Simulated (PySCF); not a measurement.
These are PySCF with PBE-D3(BJ)/def2-TZVPD // PBE0-D3(BJ)/def2-TZVPD values and carry that method's errors. Gas-phase values, no solvent. 

Reference species (SMILES): `[BH2-]` (near-degenerate triplet) (charge -1, multiplicity 3).

```
Item                             Value
-----------------------------  -------
highest occupied spin orbital  2.80 eV
```

Changed species: `[BH-]Cl` (excited triplet) (X = chloro, multiplicity 3; the reference has X = H, multiplicity 3).

Problem. Give the shifts of the highest occupied spin orbital.

Solution. the highest occupied spin orbital falls by 0.12 eV, to 2.68 eV. In both anions this level lies above zero: with PBE the electron is unbound and is held on the molecule only by the finite basis. The two values and the small shift between them therefore depend on the basis and are not detachment energies.
